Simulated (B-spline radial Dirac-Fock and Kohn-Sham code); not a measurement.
**Scattering functions of Fm⁴⁹⁺**

System: fermium as Fm⁴⁹⁺, 1s2 2s2 2p6 3s2 3p6 3d10 4s2 4p6 4d10 4f5.

The run's input, task.json:

```json
{"items": [{
  "Z": 100,
  "q": 49,
  "cfg": [[1, 0, 2], [2, 0, 2], [2, 1, 6], [3, 0, 2], [3, 1, 6], [3, 2, 10], [4, 0, 2], [4, 1, 6], [4, 2, 10], [4, 3, 5]],
  "A": 257,
  "rrms": 5.8852,
  "do": ["scatter"],
  "s": [0.0, 0.07, 0.09, 0.11, 0.13, 0.16, 0.2, 0.25, 0.31, 0.38, 0.48, 0.59, 0.73, 0.9, 1.12, 1.39, 1.72, 2.13, 2.64, 3.27, 4.05, 5.02, 6.22],
  "pz": [0, 0.1, 0.15, 0.21, 0.31, 0.46, 0.68, 0.99, 1.5, 2.1, 3.1, 4.6, 6.7, 9.8, 14.0, 21.0, 31.0, 45.0, 66.0, 97.0, 140.0],
  "hv_scatter": [1000, 2000, 5000, 10000, 30000, 100000, 200000, 500000]
}]}
```

Command: `python xray_run.py task.json out`

Level of theory: Dirac-Fock orbitals of the configuration average with a finite nucleus; a radial atomic solver. f₀ is the Fourier transform of the spherical electron density, S the Waller-Hartree incoherent function, and s = sin θ/λ.

```
s (Å⁻¹)      f₀       S
      0  51.000   0.000
   0.07  50.911   0.067
   0.09  50.853   0.111
   0.11  50.781   0.165
   0.13  50.695   0.230
   0.16  50.539   0.348
    0.2  50.282   0.540
   0.25  49.885   0.837
   0.31  49.301   1.270
   0.38  48.478   1.875
   0.48  47.065   2.898
   0.59  45.232   4.198
   0.73  42.572   6.036
    0.9  39.033   8.402
   1.12  34.313  11.464
   1.39  28.879  14.985
   1.72  23.429  18.820
   2.13  18.764  22.973
   2.64  15.383  27.350
   3.27  12.822  31.598
   4.05  10.186  35.387
   5.02   7.516  38.709
   6.22   5.624  41.651
```

f₀ starts at the number of electrons, 51, and has fallen to half at s ≈ 1.59 Å⁻¹. The sum of ⟨r²⟩ over the electrons is 2.461 bohr².

Values without a named source are computed, but for edge energies of neutral atoms, which are taken from tables.
